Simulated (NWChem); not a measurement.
|  | SMILES | formula | geometry optimised at |
|---|---|---|---|
| A | COC(=O)[SiH3] | C2H6O2Si | B3LYP/6-31G* (spherical d) |
| B | [SiH3][GeH] | GeSiH4, singlet | PBE0/def2-SVP |
| C | [CH3][GeH3] | CH6Ge | PBE-D3(BJ)/def2-SVP |
| D | [Sn]([I])[F] | SnIF, singlet | PBE0/def2-SVP |

Question: Rank by vertical ionisation energy (ΔSCF), lowest first, as NWChem gives it at PBE0/def2-SVP; def2 core potentials past Kr. Flexible species stand in one conformer each, which need not be the lowest.

Answer: B (8.77 eV), D (9.60 eV), A (9.96 eV), C (11.20 eV)
